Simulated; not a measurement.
An input meant for Sn(SH)H3 (SnH₄S) (charge 0, singlet).

```yaml
crystal:
  periodic: [false, false, false]
  atoms:
    - {symbol: Sn, position_ang: [0.100267, -0.081746, -0.490912]}
    - {symbol: S, position_ang: [0.238479, 0.104440, 1.895973]}
    - {symbol: H, position_ang: [-1.168746, -0.073153, 2.112697]}
    - {symbol: H, position_ang: [2.034274, 0.077113, -1.020072]}
    - {symbol: H, position_ang: [-0.629362, 1.318083, -1.095377]}
    - {symbol: H, position_ang: [-0.647245, -1.526552, -1.070910]}
basis:
  gaussian: {orbitals: STO-3G}
hamiltonian: {xc: {name: revPBE0}, dispersion: d3bjatm}
scf: {lower_state_search: light}
relax: {f_tol: 0.001, max_steps: 2}
output: {forces: true}
```

```sh
$ dft run in.yaml --threads 4 --pin off --events-out ev --progress --plain --max-ram 3916MiB
```

Shortened log:

```
Functional definition: revPBE0
549 factors; integrals over basis functions are off by at most 1.2e-5 eV
mean field evaluation 1: about -173101.0448 eV, gradient 1.1e1 eV
mean field evaluation 2: about -173101.3396 eV, gradient 8.7e0 eV
mean field evaluation 4: about -173101.7251 eV, gradient 1.4e-1 eV
mean field evaluation 8: about -173101.6594 eV, gradient 5.5e-4 eV
mean field -173101.65940075 eV, -6361.3686504587 hartree, gradient 3.5e-6 eV, S^2 0.000000; 0 other end points of the search recorded, 0 dependent functions left out
reference -173101.65941751 eV, -6361.3686510747 hartree; 35, 35 occupied and 5, 5 virtual orbitals, 549 factors
relax step   1: F+E_penalty+E_count = -173101.89104282 eV  Δ(F+E_penalty+E_count) = +0.000e0 eV  max|allowed force component| = 3.536e0 eV/Å  Δτ_max = 0.0000 Å  (19 SCF iters, accepted)
549 factors; integrals over basis functions are off by at most 1.7e-5 eV
mean field evaluation 16: about -173102.5731 eV, gradient 1.9e-4 eV
mean field -173102.57308326 eV, -6361.4022276717 hartree, gradient 6.8e-6 eV, S^2 0.000000; 0 other end points of the search recorded, 0 dependent functions left out
reference -173102.57309966 eV, -6361.4022282742 hartree; 35, 35 occupied and 5, 5 virtual orbitals, 549 factors
relax step   2: F+E_penalty+E_count = -173102.80432379 eV  Δ(F+E_penalty+E_count) = -9.133e-1 eV  max|allowed force component| = 8.155e-1 eV/Å  Δτ_max = 0.1950 Å  (22 SCF iters, accepted)
Error: geometry relaxation did not converge after 2 steps: max|allowed force component| = 8.15e-1 eV/Å (threshold 1.0e-3). Raise `relax.max_steps` over both its present limit and 2, loosen `relax.f_tol`, or start from a geometry closer to equilibrium. Where this run's directory can be resumed (`checkpoint.write`), a resume goes on for up to `relax.max_steps` more
```

Task: What is wrong with this run?

Result: The relaxation is allowed too few steps for its threshold. The SCF steps converged, but the relaxation ran out of steps.

Run time: the calculation behind this (6 atoms in its input) lasted 1.1 s of wall time on 4 threads of Arm Neoverse V1. The host was shared, so the time is rough. The program was a development build.
